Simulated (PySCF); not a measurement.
Isomers of C3H12AsGa. Level of theory: PBE0-D3(BJ)/def2-SVP geometry optimisation, gas phase in PySCF 2.14.0. One conformer each; no zero-point energy, no entropy. No frequencies were run at this level. Point groups hold within 0.08 Å.

**Question.** Rank from lowest to highest electronic energy at this level (kJ/mol).
A. `[CH3:1][CH:2]([CH3:3])[GaH2-:4][AsH3+:5]` with C1–C2–Ga4–As5 -64°
B. `[CH3:1][CH2:2][CH2:3][AsH2+:4][GaH3-:5]` with C1–C2–C3–As4 180°, C2–C3–As4–Ga5 -178°
C. Ga(AsH3)Me3, `[CH3][Ga]([CH3])([CH3])<-[AsH3]`
D. Ga(AsMe3)H3 (`[H][Ga]([H])([H])<-[As](C)(C)C`)

**Answer.** D (0.0), C (6.9), B (45.9), A (58.9).

Neighbours about 10 kJ/mol apart or less ([H][Ga]([H])([H])<-[As](C)(C)C and [CH3][Ga]([CH3])([CH3])<-[AsH3]) can change places with a better method, another conformer or zero-point energy.

| SMILES | E (Eh) | E rel (kJ/mol) | dipole (D) | point group | A, B, C (MHz) |
| --- | --- | --- | --- | --- | --- |
| [H][Ga]([H])([H])<-[As](C)(C)C | -4280.98738 | 0.0 | 5.61 | C3 | 3129, 1048, 1048 |
| [CH3][Ga]([CH3])([CH3])<-[AsH3] | -4280.98476 | 6.9 | 2.78 | near C3v | 2509, 1024, 1023 |
| CCC[AsH2+][GaH3-] | -4280.96988 | 45.9 | 5.02 | – | 5676, 629.6, 581.1 |
| C[CH](C)[GaH2-][AsH3+] | -4280.96496 | 58.9 | 3.17 | – | 2313, 1101, 910.2 |

Run times: 4 timed runs behind this (PBE0-D3(BJ)/def2-SVP geometry optimisation; inputs of 17 atoms) needed 82 s to 5.9 min of wall time each, on one thread of AMD EPYC 9B45 or Intel Xeon at 2.5 GHz (where recorded). Some hosts were shared, so the times are rough.
